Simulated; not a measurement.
Species: Pb52+. Configuration: [Ar] 3d10 4s2 (the NIST ground configuration). Calculated with a radial shooting solver on a logarithmic mesh with Libxc functionals: Dirac Kohn-Sham, AM05, spin-unpolarised, spherical densities, finite nucleus; Fermi nuclear charge, rms radius 5.5012 fm.

Unscreened Slater integrals over Kohn-Sham orbitals (hartree). Large and small components are both included.

\begin{tabular}{lr}
integral & value \\ \hline
F0(4s1/2,4s1/2) & 2.6530 \\
F0(4s1/2,3d5/2) & 3.3141 \\
G2(4s1/2,3d5/2) & 0.32256 \\
F0(4s1/2,3d3/2) & 3.3329 \\
G2(4s1/2,3d3/2) & 0.31784 \\
F0(4s1/2,3p3/2) & 3.2464 \\
G1(4s1/2,3p3/2) & 0.33933 \\
F0(3d5/2,3d5/2) & 5.7678 \\
F2(3d5/2,3d5/2) & 2.9652 \\
F4(3d5/2,3d5/2) & 1.9140 \\
F0(3d5/2,3d3/2) & 5.8515 \\
F2(3d5/2,3d3/2) & 2.9909 \\
G2(3d5/2,3d3/2) & 2.9219 \\
G4(3d5/2,3d3/2) & 1.8850 \\
F0(3d5/2,3p3/2) & 5.3500 \\
F2(3d5/2,3p3/2) & 2.5568 \\
G1(3d5/2,3p3/2) & 2.7079 \\
G3(3d5/2,3p3/2) & 1.8116 \\
F0(3d3/2,3d3/2) & 5.9406 \\
F2(3d3/2,3d3/2) & 3.0229 \\
F0(3d3/2,3p3/2) & 5.4153 \\
F2(3d3/2,3p3/2) & 2.5467 \\
G1(3d3/2,3p3/2) & 2.6455 \\
G3(3d3/2,3p3/2) & 1.7694 \\
F0(3p3/2,3p3/2) & 5.1077 \\
F2(3p3/2,3p3/2) & 2.5419 \\
\end{tabular}

Timing: the run behind this took 0.08 s of wall time on one thread of Arm Neoverse V2. The host was shared, so the time is rough.
